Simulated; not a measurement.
S3+, configuration [Ne] 3s2 3p0.5 4p0.5 (fractional occupations, a model configuration). All-electron calculation, Dirac Kohn-Sham, PBE, spin-unpolarised, spherical densities, finite nucleus; open shells fill j = l - 1/2 first; Fermi nuclear charge, rms radius 3.2611 fm. Program: a radial shooting solver on a logarithmic mesh with Libxc functionals.

Unscreened Slater integrals over Kohn-Sham orbitals (hartree). Large and small components are both included. Empty in this configuration: 3p3/2.

| integral | value |
|---|---|
| F0(4p1/2,4p1/2) | 0.23373 |
| F0(4p1/2,3p1/2) | 0.29523 |
| G0(4p1/2,3p1/2) | 0.022599 |
| F0(4p1/2,3s1/2) | 0.29892 |
| G1(4p1/2,3s1/2) | 0.029851 |
| F0(4p1/2,2p3/2) | 0.33599 |
| G2(4p1/2,2p3/2) | 0.013259 |
| F0(4p1/2,3p3/2) | 0.29508 |
| G2(4p1/2,3p3/2) | 0.028051 |
| F0(3p1/2,3p1/2) | 0.55334 |
| F0(3p1/2,3s1/2) | 0.57510 |
| G1(3p1/2,3s1/2) | 0.38577 |
| F0(3p1/2,2p3/2) | 0.74659 |
| G2(3p1/2,2p3/2) | 0.058077 |
| F0(3p1/2,3p3/2) | 0.55254 |
| G2(3p1/2,3p3/2) | 0.28300 |
| F0(3s1/2,3s1/2) | 0.60000 |
| F0(3s1/2,2p3/2) | 0.79237 |
| G1(3s1/2,2p3/2) | 0.064453 |
| F0(3s1/2,3p3/2) | 0.57418 |
| G1(3s1/2,3p3/2) | 0.38497 |
| F0(2p3/2,2p3/2) | 2.0803 |
| F2(2p3/2,2p3/2) | 0.96313 |
| F0(2p3/2,3p3/2) | 0.74465 |
| F2(2p3/2,3p3/2) | 0.13965 |
| G0(2p3/2,3p3/2) | 0.057928 |
| G2(2p3/2,3p3/2) | 0.058134 |
| F0(3p3/2,3p3/2) | 0.55173 |
| F2(3p3/2,3p3/2) | 0.28265 |

Timing: the run behind this took 0.08 s of wall time on one thread (processor not recorded).
